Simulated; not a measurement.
Reactions of `CCCCSCC`.

Computed with an electronic-structure code on PBE0-D4/def2-TZVP structures; ΔE is electronic, products minus reactants. CBS: MP2 limit from def2 TZ/QZ plus the TZ coupled-cluster correction, frozen cores. This one scheme is used for every species. Elements past krypton have def2 core potentials. For I outer-core shells are correlated without core-valence functions, which leaves a few kJ/mol of doubt a bond. Each species was taken in one conformer, which may not be the lowest.

(1) Order these by ΔE at CCSD(T)/CBS, lowest first. (An estimate is asked.)
A. `CCCCSCC` + `CCC` → `CCCCSCCCC` + CH₄
B. `CCCCSCC` + `CC(N)=O` → `CNC(C)=O` + `CCCCSC`
C. `CCCCSCC` + `BS` → `BSC` + `CCCSCC`
D. `CCCCSCC` + H₂S → `CCCS` + `CCSC`
E. `CCCCSCC` + `F[SiH2]I` → `CC[SiH](F)I` + `CCSCC`
F. `CCCCSCC` + H₂ → `CCCCSC` + CH₄

Largest T1 diagnostic: 0.015, for `BS`.

Answers

(1) F (-15.9 kcal/mol), E (-11.8 kcal/mol), A (-2.6 kcal/mol), C (+0.8 kcal/mol), D (+2.8 kcal/mol), B (+5.5 kcal/mol).

Wall-clock times of runs on species here: PBE0-D4/def2-TZVP vibrational analysis (11 runs), 0.15 s to 3.5 min each. They ran on 2 to 4 threads of various AMD EPYC, Arm Neoverse and Intel Xeon processors (where recorded). Some shared hosts; development build.
